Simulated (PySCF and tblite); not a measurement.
Results of a calculation; reference values are marked as such.
Barrier and rate of a rearrangement

System: C6H7NSn, numbered as in [N:1]#[C:2][C:3]1=[CH:4][C@@H:5]([SnH3:6])[CH:7]=[CH:8]1.

Motion: shift of Sn6 from C5 to C7. The path came from a restrained scan, a climbing-image band and a saddle search at GFN2-xTB; energies are BP86/pcSseg-1 (def2-TZVP on Sn) + D3(BJ)//PBE0-D3(BJ)/def2-SVP, thermal terms GFN2-xTB. Rate constants are transition-state-theory values, counting equivalent paths, without tunnelling. Shieldings: GIAO at the same DFT level; methyl-like tops are averaged, other torsions stay as in the two minima; line shapes leave out couplings. Run with tblite and PySCF.

| point | symmetry | E(GFN2) kcal/mol | E(DFT) kcal/mol | ZPE change kcal/mol | lowest mode cm⁻¹ | dipole D |
| --- | --- | --- | --- | --- | --- | --- |
| start | C1 | 0.0 | 0.0 | 0.00 | 55 | 5.65 |
| saddle | Cs | 7.7 | 5.6 | -1.23 | 250i | 5.95 |
| end | C1 | 0.0 | 0.0 | 0.00 | 54 | 5.65 |

- Electronic barrier: 5.6 kcal/mol
- Barrier with zero-point energy: 4.3 kcal/mol
- ΔH‡ (298 K): 4.0 kcal/mol
- ΔS‡ (298 K, symmetry apart): -2.7 cal/(mol K)
- Paths: 1 equivalent path
- End point: the same structure with atoms interchanged, or its mirror image
- Mean lifetime of the start against this motion at 298 K: 540 ps
- Cost: 12 min on 1 thread of Arm Neoverse N1, on a host shared with other jobs (rough), peak memory 0.8 GiB, launched as `OMP_NUM_THREADS=1 python ens_run.py task.json out`

| T/K | ΔG‡ kcal/mol | k s⁻¹ |
| --- | --- | --- |
| 150 | 4.5 | 8×10⁵ |
| 200 | 4.6 | 3.8×10⁷ |
| 250 | 4.7 | 4×10⁸ |
| 298 | 4.8 | 1.8×10⁹ |
| 350 | 4.9 | 6.2×10⁹ |
| 400 | 5.0 | 1.5×10¹⁰ |
| 500 | 5.3 | 5.2×10¹⁰ |

ΔG and ΔG‡ leave out symmetry numbers and mirror images; rates count paths: 1 out.

Sites that the motion interchanges:

```tsv
nucleus	site	ppm	scale
¹³C	C5	118.5	shielding σ
¹³C	C7	44.1	shielding σ
```

```tsv
nucleus	sites	¹H MHz	spread Hz	coalescence K	k there s⁻¹
¹³C	C5 / C7	80	1497	110	3350
¹³C	C5 / C7	100	1871	112	4180
¹³C	C5 / C7	300	5614	118	1.3×10⁴
```

Coalescence temperatures outside 150 to 500 K extrapolate the thermal terms and ignore freezing or boiling of a solvent. Spin–orbit effects of heavy atoms on shieldings are missing.
